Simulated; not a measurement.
Results of a calculation; reference values are marked as such.
Species: Pt52+. Configuration: [Ar] 3d8.

Level of theory: Dirac Kohn-Sham, PBE, spin-unpolarised, spherical densities, finite nucleus; open shells fill j = l - 1/2 first; Fermi nuclear charge, rms radius 5.427 fm (a radial shooting solver on a logarithmic mesh with Libxc functionals).

Energy parts (Ry):
| part | energy |
|---|---|
| total | -32450.2545 |
| kinetic | 37614.9704 |
| electron-nucleus | -74877.1878 |
| Hartree | 5296.4369 |
| exchange-correlation | -484.4740 |

Orbitals (lengths in bohr, moments of r in powers of bohr; <r^-3> diverges for s and p1/2; r(max) is where P^2 peaks):
orbital,occ.,eigenvalue (Ry),<r^-3>,<r^2>,<r^4>,r(max)
1s1/2,2,-5980.285,-,0.0004062,4.519e-07,0.01062
2s1/2,2,-1232.049,-,0.006102,0.00006509,0.06134
2p1/2,2,-1191.744,-,0.004321,0.00003867,0.04523
2p3/2,4,-1063.751,19770,0.005491,0.00005889,0.05246
3s1/2,2,-442.9487,-,0.03757,0.002101,0.1700
3p1/2,2,-425.6789,-,0.03401,0.001801,0.1584
3p3/2,4,-395.4423,4945,0.03951,0.002394,0.1723
3d3/2,4,-368.1059,869.9,0.02975,0.001509,0.1334
3d5/2,4,-361.3983,726.7,0.03121,0.001643,0.1372
4s1/2,0,-223.1518,-,0.1404,0.02722,0.3528
4p1/2,0,-215.6899,-,0.1368,0.02626,0.3463
4p3/2,0,-204.9209,1811,0.1519,0.03219,0.3671
4d3/2,0,-193.6085,319.8,0.1396,0.02819,0.3459
4d5/2,0,-191.1857,264.6,0.1437,0.02979,0.3516
4f5/2,0,-179.3967,73.67,0.1134,0.01935,0.2805
4f7/2,0,-178.6080,70.78,0.1149,0.01982,0.2827

The highest occupied level is 3d5/2 at -4917.1 eV. For comparison, the ionisation energy in NIST's Atomic Spectra Database is 4980 eV (theoretical). In exact Kohn-Sham theory the highest level is minus the ionisation energy, but local and semilocal functionals leave it too shallow, through self-interaction and a potential that decays too fast; potentials with the right tail come closer. The electron density at the nucleus is 1.963e+06 e/bohr^3. The density falls to 0.001 e/bohr^3 at r = 0.60 bohr. Summed over all electrons, <r^2> = 0.5886 bohr^2, which gives a Langevin (diamagnetic) susceptibility term of -0.466 x 10^-6 cm^3/mol.

Run on one thread of a shared host, so times are rough (Arm Neoverse N1): 0.12 s of CPU time, 0.12 s wall, 14 iterations on 2189 mesh points.

Beside tabulated values, note that spin-unpolarised runs miss the spin-polarisation part of the exchange energy of open shells.
